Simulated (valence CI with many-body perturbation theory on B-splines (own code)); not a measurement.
## Which ion has this spectrum?

A relativistic CI+MBPT calculation for an atom or ion with 50 electrons gives these levels (cm⁻¹):

| J | Parity | E | g |
| --- | --- | --- | --- |
| 4 | even | 0.0 | 0.72 |
| 2 | even | 43383 | 0.87 |
| 5 | even | 61850 | 0.93 |
| 4 | even | 90828 | 0.97 |
| 6 | even | 92591 | 1.00 |
| 1 | even | 96395 | 0.21 |
| 7 | even | 104103 | 1.01 |
| 3 | even | 107876 | 1.01 |
| 2 | even | 110709 | 0.73 |
| 8 | even | 111382 | 1.03 |
| 3 | even | 115288 | 1.03 |
| 2 | even | 120933 | 1.41 |
| 0 | even | 124045 |  |
| 5 | even | 136354 | 1.10 |

The energies are calculated, and their last digits are not significant.

(1) Which is it?
A. Rn36+
B. At35+
C. Ra38+
D. Ac39+

## Answers

(1) C. Ra38+, ground level (4f5/2^4) J=4.

Run time: the run behind this took 4 min (wall time) on one thread of Intel Xeon Platinum 8488C (Sapphire Rapids). The host was shared, so the time is rough.
